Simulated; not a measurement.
A structure drawn as `C=N[SiH]1[CH2][Al]1[OH]`, with this starting geometry:

```xyz
12

C    -0.769    0.576    2.386
N    -0.610    1.160    1.210
Si    0.736    0.724    0.151
C     0.693   -1.060   -0.384
Al    0.106   -0.072   -1.993
O    -0.473    0.110   -3.746
H    -0.117   -0.211    2.690
H    -1.615    0.849    2.933
H     2.104    0.926    0.773
H     1.596   -1.554   -0.465
H    -0.210   -1.582    0.104
H    -1.441    0.134   -3.660
```

The species carries charge 0 and has multiplicity 1.

(1) Relax it with the program at PBE-D4/def2-SVP and then PBE0-D4/def2-TZVP. Is the drawn bonding still there?

(2) Give the relaxed structure. (An estimate is asked.)

Atoms count as bonded under 1.1 times the sum of their covalent radii (H–H under 0.85 Å, pairs among N, O and F under 1.55 Å), and a drawn bond as lost past 1.3 times.

Answers

(1) Yes, every drawn bond is still there and no new one forms.

(2) The program gave:
Z-matrix (Å, degrees):
```
Si
N 1 1.739
Al 1 2.322 2 137.3
C 1 1.922 2 122.8 3 -69.7
H 1 1.487 2 106.6 3 161.3
C 2 1.259 1 125.5 3 72.0
O 3 1.688 1 167.9 2 80.8
H 4 1.089 1 123.0 2 -95.7
H 4 1.106 1 108.7 2 32.7
H 6 1.096 2 120.2 1 -179.0
H 6 1.102 2 124.3 1 1.3
H 7 0.956 3 124.2 1 -11.2
```
No frequency check was run.

Wall-clock time of a run on this molecule (12 atoms): PBE0-D4/def2-TZVP relaxation, 65 s. It ran on 4 threads of Arm Neoverse V1. The host was shared, so the time is rough. The program was a development build.
